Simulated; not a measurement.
Reactions of `O=C(S)[NH][GeH3]`.

Program: an electronic-structure code. Geometries: PBE0-D4/def2-TZVP. ΔE: electronic, gas phase. CCSD(T)/CBS is the MP2 limit (def2-TZVPP, def2-QZVPP) plus CCSD(T) − MP2 in def2-TZVPP, frozen cores. This one scheme is used for every species. For Ge outer-core shells are correlated without core-valence functions, which leaves a few kJ/mol of doubt a bond. Scalar relativity is left out up to krypton. Each species was taken in one conformer, which may not be the lowest.

```json
{"reaction": "`O=C(S)[NH][GeH3]` + `[SiH3]S` → `S[SiH2][GeH3]` + `NC(=O)S`", "CCSD/CBS(def2) (kJ/mol)": "8", "CCSD(T)/CBS(def2) (kJ/mol)": "8"}
{"reaction": "`O=C(S)[NH][GeH3]` + CH₃OH → `C[O][GeH3]` + `NC(=O)S`", "CCSD/CBS(def2) (kJ/mol)": "5", "CCSD(T)/CBS(def2) (kJ/mol)": "6"}
{"reaction": "`O=C(S)[NH][GeH3]` + `OB(O)O` → `OB(O)[O][GeH3]` + `NC(=O)S`", "CCSD/CBS(def2) (kJ/mol)": "-2", "CCSD(T)/CBS(def2) (kJ/mol)": "-1"}
{"reaction": "`O=C(S)[NH][GeH3]` + `[CH3][AlH][SH]` → `[CH3][AlH][S][GeH3]` + `NC(=O)S`", "CCSD/CBS(def2) (kJ/mol)": "-22", "CCSD(T)/CBS(def2) (kJ/mol)": "-23"}
{"reaction": "`O=C(S)[NH][GeH3]` + `NC#CO` → `NC#C[O][GeH3]` + `NC(=O)S`", "CCSD/CBS(def2) (kJ/mol)": "-5", "CCSD(T)/CBS(def2) (kJ/mol)": "-4"}
```

Largest T1 diagnostic: 0.015, for `NC(=O)S`.

Wall times of runs on species here (6 to 11 atoms): PBE0-D4/def2-TZVPP single point (12 runs), 1.1 to 8.5 s each; PBE0-D4/def2-TZVP vibrational analysis (10 runs), 28 s to 4.4 min each. They ran on 2 to 4 threads of various AMD EPYC, Arm Neoverse and Intel Xeon processors (where recorded). Some hosts were shared, and the program was a development build.
